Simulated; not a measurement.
All-electron atom: Cm+ in [Rn] 5f7 7s2.

Calculated with a radial shooting solver on a logarithmic mesh with Libxc functionals: non-relativistic Kohn-Sham, LDA (Slater exchange, Perdew-Wang correlation), spin-unpolarised, spherical densities, point nucleus; relativity is left out, which matters for an element this heavy.

Energy parts (hartree):
| part | energy |
|---|---|
| total | -28386.1013 |
| kinetic | 28378.5843 |
| electron-nucleus | -67316.7608 |
| Hartree | 11007.7992 |
| exchange-correlation | -455.7239 |

Orbitals (lengths in bohr, moments of r in powers of bohr; r(max) is where P^2 peaks):
orbital	occ.	eigenvalue (hartree)	<1/r>	<r^4>	r(max)	<r^2>
1s	2	-4031.192	95.40	2.765e-07	0.01046	0.0003315
2s	2	-705.6643	22.66	0.00004295	0.05654	0.005073
2p	6	-683.9133	22.72	0.00002653	0.04372	0.003719
3s	2	-180.6034	8.957	0.001363	0.1524	0.03037
3p	6	-169.8277	8.927	0.001176	0.1426	0.02764
3d	10	-149.6297	8.885	0.0007436	0.1109	0.02081
4s	2	-46.80971	4.089	0.02561	0.3307	0.1346
4p	6	-41.75837	4.017	0.02607	0.3268	0.1344
4d	10	-32.30058	3.875	0.02645	0.3135	0.1319
4f	14	-19.12470	3.655	0.02533	0.2633	0.1209
5s	2	-10.52788	1.930	0.4295	0.6713	0.5546
5p	6	-8.51390	1.842	0.5126	0.6893	0.6006
5d	10	-4.95959	1.644	0.8078	0.7337	0.7346
6s	2	-1.76277	0.8216	10.92	1.432	2.756
6p	6	-1.19525	0.7285	18.02	1.565	3.480
5f	7	-0.85742	1.182	4.320	0.8763	1.486
6d	0	-0.40517	0.4985	95.82	2.064	7.519
7s	2	-0.34314	0.3152	430.4	3.541	17.29

The highest occupied level is 7s at -9.337 eV. The configuration is held as typed, so some empty levels lie below it. Virial ratio -V/T = 2.00026. Summed over all electrons, <r^2> = 87.99 bohr^2, which gives a Langevin (diamagnetic) susceptibility term of -69.7 x 10^-6 cm^3/mol. The density falls to 0.001 e/bohr^3 at r = 5.14 bohr. The electron density at the nucleus is 6.387e+05 e/bohr^3.

Cost: the calculation behind this took 0.17 s of wall time on one thread (processor not recorded).
